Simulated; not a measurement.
Consider the substitution at a C–C bond: `CCCCCC(C)C` + `CC(C)(C)N` → `CC(C)NC(C)(C)C` + `CCCCC`.

Isolated molecules relaxed with PBE0-D4/def2-TZVP; ΔE leaves out vibrations. CBS: MP2 limit from def2 TZ/QZ plus the TZ coupled-cluster correction, frozen cores. DFT in def2-TZVPP. B3LYP here is the variant with VWN-RPA as its local correlation; programs differ in this. HSE06 is defined as in plane-wave codes. One conformer a species, not always the lowest.

```json
{"level": "LDA (SPW92)", "ΔE (kcal/mol)": "6.9", "difference from CCSD(T)/CBS": "-1.9"}
{"level": "B97M-V", "ΔE (kcal/mol)": "8.3", "difference from CCSD(T)/CBS": "-0.5"}
{"level": "B3LYP-D4", "ΔE (kcal/mol)": "7.2", "difference from CCSD(T)/CBS": "-1.6"}
{"level": "HSE06-D4", "ΔE (kcal/mol)": "8.1", "difference from CCSD(T)/CBS": "-0.7"}
{"level": "BHLYP-D4", "ΔE (kcal/mol)": "7.7", "difference from CCSD(T)/CBS": "-1.1"}
{"level": "CAM-B3LYP-D4", "ΔE (kcal/mol)": "7.4", "difference from CCSD(T)/CBS": "-1.4"}
{"level": "B2PLYP", "ΔE (kcal/mol)": "8.4", "difference from CCSD(T)/CBS": "-0.4"}
{"level": "PBE0", "ΔE (kcal/mol)": "8.7", "difference from CCSD(T)/CBS": "-0.1"}
{"level": "B3LYP", "ΔE (kcal/mol)": "8.3", "difference from CCSD(T)/CBS": "-0.5"}
{"level": "HSE06", "ΔE (kcal/mol)": "8.7", "difference from CCSD(T)/CBS": "-0.1"}
{"level": "HF/def2-SVP", "ΔE (kcal/mol)": "7.7", "difference from CCSD(T)/CBS": "-1.1"}
{"level": "HF/def2-TZVPP", "ΔE (kcal/mol)": "9.3", "difference from CCSD(T)/CBS": "0.5"}
{"level": "MP2/def2-TZVPP", "ΔE (kcal/mol)": "8.7", "difference from CCSD(T)/CBS": "-0.1"}
{"level": "SCS-MP2/def2-TZVPP", "ΔE (kcal/mol)": "8.7", "difference from CCSD(T)/CBS": "-0.1"}
{"level": "HF/CBS(def2)", "ΔE (kcal/mol)": "9.3", "difference from CCSD(T)/CBS": "0.5"}
{"level": "CCSD/CBS(def2)", "ΔE (kcal/mol)": "9.1", "difference from CCSD(T)/CBS": "0.3"}
{"level": "CCSD(T)/CBS", "ΔE (kcal/mol)": "8.8", "difference from CCSD(T)/CBS": "0"}
```

Largest T1 diagnostic among the species: 0.009.

At CCSD(T), def2-SVP lies −1.7 kcal/mol from the extrapolated value and def2-TZVPP −0.4 kcal/mol. The D4 term adds −1.1 kcal/mol with B3LYP and −0.7 kcal/mol with PBE0; it sums over pairs of atoms, weighted by their polarisabilities, and B3LYP, whose exchange is more repulsive, gets the larger term. Leaving LDA and LC-ωPBE aside and taking each functional with its dispersion term where it has one, the values, not all of them listed here, spread over 2.0 kcal/mol, from BLYP-D4 to PBE-QIDH. LDA lies −1.4 kcal/mol from PBE without D4.

CCSD(T)/CBS has its own doubt, a few kJ/mol and more with outer-core shells, so smaller differences from it don't rank the levels.

Wall times of runs on species here (16 to 26 atoms): BLYP-D4/def2-TZVPP single point (4 runs), 2.7 to 6 s each on 2 to 6 threads, plus one NVIDIA H100 GPU for 3 of the runs; LC-wPBE/def2-TZVPP single point (3 runs), 4.4 to 7 s each on one NVIDIA H100 GPU, with 2 to 6 threads; CAM-B3LYP-D4/def2-TZVPP single point (4 runs), 3.1 to 7 s each on 2 to 6 threads, plus one NVIDIA H100 GPU for 3 of the runs; B97M-V/def2-TZVPP single point (4 runs), 4.9 to 14 s each on 2 to 6 threads, plus one NVIDIA H100 GPU for 3 of the runs; PBE0-D4/def2-TZVP relaxation (4 runs), 13 to 36 s each on 2 to 6 threads, plus one NVIDIA H100 GPU for 3 of the runs; PBE0-D4/def2-TZVP vibrational analysis, 5.1 min on 4 threads. The processor was AMD EPYC 7R13 (where recorded). Some hosts and some GPUs were shared with other jobs. The program was a development build.
